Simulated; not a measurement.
Species: Ra XXII. Configuration: [Kr] 4d10 4f14 5s2 5p5 (the NIST ground configuration).

All-electron calculation, scalar-relativistic Kohn-Sham, PBE, spin-unpolarised, spherical densities, point nucleus. Program: a radial shooting solver on a logarithmic mesh with Libxc functionals.

Energy parts (Ry):
total: -49625.3683
kinetic: 57469.9071
electron-nucleus: -122506.5940
Hartree: 16247.2769
exchange-correlation: -835.9584

Orbitals (lengths in bohr, moments of r in powers of bohr):
1s: occ. 2; eigenvalue (Ry) -7697.823; <r> 0.01455; <r^2> 0.0002957
2s: occ. 2; eigenvalue (Ry) -1443.864; <r> 0.06115; <r^2> 0.004445
2p: occ. 6; eigenvalue (Ry) -1221.623; <r> 0.05639; <r^2> 0.003895
3s: occ. 2; eigenvalue (Ry) -384.3112; <r> 0.1577; <r^2> 0.02846
3p: occ. 6; eigenvalue (Ry) -321.8840; <r> 0.1610; <r^2> 0.03007
3d: occ. 10; eigenvalue (Ry) -264.2750; <r> 0.1461; <r^2> 0.02495
4s: occ. 2; eigenvalue (Ry) -119.9095; <r> 0.3425; <r^2> 0.1322
4p: occ. 6; eigenvalue (Ry) -99.39302; <r> 0.3666; <r^2> 0.1525
4d: occ. 10; eigenvalue (Ry) -77.57161; <r> 0.3804; <r^2> 0.1663
4f: occ. 14; eigenvalue (Ry) -54.00259; <r> 0.3784; <r^2> 0.1673
5s: occ. 2; eigenvalue (Ry) -49.54170; <r> 0.6905; <r^2> 0.5306
5p: occ. 5; eigenvalue (Ry) -42.66100; <r> 0.7538; <r^2> 0.6338

The highest occupied level is 5p at -580.43 eV. The density falls to 0.001 e/bohr^3 at r = 1.68 bohr.

The calculation behind this took 0.16 s (wall time) on one thread (processor not recorded).
